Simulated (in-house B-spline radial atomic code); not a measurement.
# Fr6+: [Xe] 4f14 5d9 6s2 6p1 6f1 (an excited or competing configuration)

Computed with a B-spline radial code for spherical atoms: Dirac-Hartree-Fock, average of configuration, Fermi nucleus of rms radius 5.6951 fm.

Screening seen three ways: the hydrogenic charge with the same mean radius, Z_r = [3n² - l(l+1)]/(2<r>), the one with the same energy, Z_e = n√(-2ε), and Slater's rules. Values are occupation-weighted means over j. An effective charge above Z reflects the relativistic contraction of the inner shells.

| shell | electrons | ε (eV) | <r> (bohr) | Z_r | Z_e | Slater |
| --- | --- | --- | --- | --- | --- | --- |
| 1s | 2 | -101920 | 0.0148 | 101.34 | 86.55 | 86.70 |
| 2s | 2 | -18872 | 0.06146 | 97.63 | 74.49 | 82.85 |
| 2p | 6 | -16195 | 0.05652 | 88.46 | 69.00 | 82.85 |
| 3s | 2 | -4795.3 | 0.1596 | 84.57 | 56.32 | 75.75 |
| 3p | 6 | -4017.8 | 0.162 | 77.14 | 51.55 | 75.75 |
| 3d | 10 | -3181.1 | 0.1485 | 70.70 | 45.87 | 65.85 |
| 4s | 2 | -1265.2 | 0.3497 | 68.63 | 38.57 | 59.25 |
| 4p | 6 | -1003 | 0.3721 | 61.81 | 34.34 | 59.25 |
| 4d | 10 | -687.83 | 0.3904 | 53.79 | 28.44 | 47.85 |
| 4f | 14 | -356.94 | 0.396 | 45.46 | 20.49 | 36.45 |
| 5s | 2 | -330.05 | 0.7523 | 49.85 | 24.63 | 29.35 |
| 5p | 6 | -247.87 | 0.8405 | 43.43 | 21.34 | 29.35 |
| 5d | 9 | -146.85 | 1.001 | 34.47 | 16.43 | 16.20 |
| 6s | 2 | -101.84 | 1.606 | 33.63 | 16.42 | 11.85 |
| 6p | 1 | -81.658 | 1.846 | 28.72 | 14.70 | 11.85 |
| 6f | 1 | -32.491 | 3.583 | 13.40 | 9.27 | 7.00 |

The least bound orbital is 6f7/2 at -32.44 eV, and it is also the most diffuse (<r> = 3.591 bohr). The part-filled 5d shell lies below the filled 6s shell in orbital energy.

Spin-orbit splittings of the orbital energies (j = l + 1/2 above j = l - 1/2 when positive): 2p 2913 eV, 3p 668.6 eV, 3d 138.2 eV, 4p 171.4 eV, 4d 32.17 eV, 4f 7.811 eV, 5p 37.26 eV, 5d 5.413 eV, 6p 7.521 eV, 6f 0.1217 eV.

For the 1s electron the small component carries 11.2 % of the norm, the zero-frequency Breit interaction raises the level by 420.6 eV, self-energy by 280.1 eV, and vacuum polarisation lowers it by 64.53 eV.

The calculation behind this needed 1.9 s of wall time on one thread (processor not recorded).
